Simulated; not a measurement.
Charge is removed step by step from the 6d5/2 level of neutral bohrium, starting from [Rn] 5f14 6d(3/2: 4, 5/2: 1) 7s2. Method: Dirac Kohn-Sham, PBE, spin-unpolarised, spherical densities, finite nucleus; Fermi nuclear charge, rms radius 5.97 fm (estimated from 0.836 A^(1/3) + 0.57 fm); computed with a radial shooting solver on a logarithmic mesh with Libxc functionals.

| removed (e) | E - E(0) (eV) | eigenvalue (eV) | E minus straight line (eV) |
|---|---|---|---|
| 0 | 0.000 | -3.435 | 0.000 |
| 0.1 | 0.381 | -4.195 | -0.366 |
| 0.2 | 0.840 | -4.973 | -0.655 |
| 0.3 | 1.376 | -5.768 | -0.865 |
| 0.4 | 1.994 | -6.581 | -0.995 |
| 0.5 | 2.693 | -7.409 | -1.043 |
| 0.6 | 3.476 | -8.252 | -1.008 |
| 0.7 | 4.344 | -9.110 | -0.887 |
| 0.8 | 5.299 | -9.982 | -0.680 |
| 0.9 | 6.341 | -10.868 | -0.384 |
| 1 | 7.473 | -11.767 | 0.000 |

Removing the whole electron costs 7.473 eV by Delta-SCF, against 3.435 eV from minus the eigenvalue at the starting occupation. Slater's transition state (half an electron removed) gives 7.409 eV. Integrating minus the eigenvalue over the occupation (Janak's theorem) gives 7.473 eV. The mean slope of the eigenvalue, de/dn, is 8.33 eV per electron. Ionisation energy of Bh in the NIST Atomic Spectra Database: 7.7 eV (semi-empirical).

Beside tabulated values, note that spin-unpolarised runs miss the spin-polarisation part of the exchange energy of open shells.

Timing: 11 timed runs behind this took 0.23 to 0.24 s of wall time each (median 0.24 s), on one thread (processor not recorded).
